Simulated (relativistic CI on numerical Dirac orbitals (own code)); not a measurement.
Calculated at this level of theory: Dirac-Coulomb-Breit CI, orbitals from a KLI potential per configuration, model QED (radiative potential, 1s self-energy scaled to tabulated hydrogen-like ionisation energies), unscaled Slater integrals (own radial code, finite nucleus).

The strongest absorption lines from the ground level of an ion, among the configurations computed and to levels below about 599 eV (vacuum wavelength in nm, gf): 4.8748 (0.12), 5.2693 (1.4), 5.7740 (6.7), 6.0308 (7.4), 7.4392 (0.43), 8.1355 (0.0016).

(1) Which ion is it?
A. Sg²⁸⁺
B. No²²⁺
C. Cf²⁰⁺
D. No²⁴⁺

Results:

(1) D. No²⁴⁺ has 78 electrons and the ground level 5s²5p⁶5d¹⁰ ¹S0; the strongest line goes to 5s²5p⁶5d⁹5f ¹P°1. The pattern of lines fixes the number of electrons, and along that sequence the line energies rise steadily with the charge (about as its square where n changes within one kind of shell, about linearly where n is kept but much faster in heavy ions where fine structure, which grows about as Z⁴, sets the gap, and irregularly where shells cross), which fixes Z. Configurations outside the model, such as inner-shell arrays, can give stronger lines. At this charge energies of transitions that change n are usually good to better than 1 %, and those within a shell (Δn = 0) to a few per cent.

LS names give the leading component of a level, which can be under half, so a name can repeat, a term be missing and a line seem to break the LS rules.

Timing: the run behind this took 1.5 s of wall time on one thread of Arm Neoverse N1. The host was shared, so the time is rough.
